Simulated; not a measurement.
Which is lower?

The two ends of one reaction step of CH₇ClSi₂, singlet (PBE0-D4/def2-TZVP).

A:

```
atom    x (Å)    y (Å)    z (Å)
 Si1   1.5279   1.7033   0.1018
 Si2  -0.1624  -0.7085  -0.9008
 Cl3  -0.5676   1.5269   0.2165
  H4  -1.2837  -0.3773  -1.8737
  C5  -1.1874  -1.7000   0.3575
  H6   1.7649   3.0251   0.7407
  H7   1.9364   1.7360  -1.3135
  H8   2.1392   0.6283   0.9041
  H9  -2.1744  -1.2855   0.5709
 H10  -0.6497  -1.8602   1.2944
 H11  -1.3431  -2.6878  -0.0977
```

B:

Si1  (1.517, 1.049, -0.089)
Si2  (-0.695, 0.310, -0.275)
Cl3  (-1.849, 1.496, 0.972)
H4  (-1.206, 0.525, -1.655)
C5  (-0.910, -1.473, 0.223)
H6  (1.616, 2.485, -0.461)
H7  (2.398, 0.255, -0.990)
H8  (1.987, 0.874, 1.312)
H9  (-1.961, -1.764, 0.161)
H10  (-0.566, -1.636, 1.246)
H11  (-0.332, -2.120, -0.444)
(Å)

Computed with an electronic-structure code (basis: def2-TZVPP); correlated methods freeze the cores. B3LYP uses VWN-RPA correlation.

Task: Which structure is lower at CCSD(T), and by how much? (Judge from chemistry; the value comes from the calculation.)

Result: Computed: B, by 51.21 kcal/mol (electronic energy, against the other). By their contacts, A is CH₇ClSi₂ ([CH3][SiH][Cl][SiH3]) and B is CH₇ClSi₂ ([CH3][SiH]([SiH3])[Cl]).

All methods give the same order:

| method | E(B) − E(A) (kcal/mol) |
| --- | --- |
| SPW92 | -49.80 |
| PBE-D4 | -49.55 |
| BLYP-D4 | -47.41 |
| r2SCAN-D4 | -53.48 |
| B97M-V | -52.86 |
| PBE0-D4 | -52.29 |
| B3LYP-D4 | -50.06 |
| r2SCAN0-D4 | -54.36 |
| BHLYP-D4 | -52.72 |
| CAM-B3LYP-D4 | -52.08 |
| wB97X-V | -53.62 |
| wB97M-V | -48.56 |
| B2PLYP | -51.54 |
| PBE-QIDH | -54.05 |
| RPA on PBE | -48.86 |
| HF | -55.57 |
| MP2 | -52.33 |
| CCSD | -51.91 |
| CCSD(T) | -51.21 |

T1 diagnostic: at most 0.011.

Labels in which every atom is bracketed show which atoms are joined, not bond orders.

For scale, one of the runs: CCSD(T)/def2-TZVPP, 255 basis functions (an equivalent command: `dft run in.yaml --threads 4`). Hardware: 4 CPU threads, shared host. Wall time 110 s; peak host memory 5.1 GiB.
